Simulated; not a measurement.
Reactions of C$_{4}$H$_{11}$N (`CNC(C)C`).

Calculated with an electronic-structure code (gas phase, PBE0-D4/def2-TZVP geometries, no zero-point term in ΔE). CCSD(T)/CBS is the MP2 limit (def2-TZVPP, def2-QZVPP) plus CCSD(T) − MP2 in def2-TZVPP, frozen cores. This one scheme is used for every species. Functionals use def2-TZVPP. def2 core potentials past Kr. For Sn outer-core shells are correlated without core-valence functions, which leaves a few kJ/mol of doubt a bond. One conformer a species, not always the lowest.

| reaction | CCSD(T)/CBS(def2) (eV) |
| --- | --- |
| `CNC(C)C` + `CCC(C)O` → `CC(C)C(C)O` + `CC(C)N` | ? |
| `CNC(C)C` + `CC1=CCCC1` → `CC1=C(C)CCC1` + `CC(C)N` | -0.48 |
| `CNC(C)C` + NH₃ → `CC(C)N` + CH₃NH₂ | 0.11 |
| `CNC(C)C` + `[NH2][SnH2][F]` → `C[NH][SnH2][F]` + `CCNC` | 0.52 |
| `CNC(C)C` + `BNB` → `BN(B)C` + `CCNC` | ? |
| `CNC(C)C` + `[OH][SnH2][F]` → `CC(C)[O][SnH2][F]` + CH₃NH₂ | 0.13 |

(1) Fill in the missing values. (Estimate.)

Largest T1 diagnostic: 0.014, for `[OH][SnH2][F]`.

Results:

(1) The program gave: `CNC(C)C` + `CCC(C)O` → `CC(C)C(C)O` + `CC(C)N`: -0.38 eV; `CNC(C)C` + `BNB` → `BN(B)C` + `CCNC`: +0.44 eV.

Wall-clock times of runs on species here: PBE0-D4/def2-TZVP vibrational analysis (11 runs), 7.5 s to 3.8 min each. They ran on 2 to 4 threads of various AMD EPYC, Arm Neoverse and Intel Xeon processors (where recorded), plus one NVIDIA H100 GPU for one of the runs. Some shared hosts and GPUs; development build.
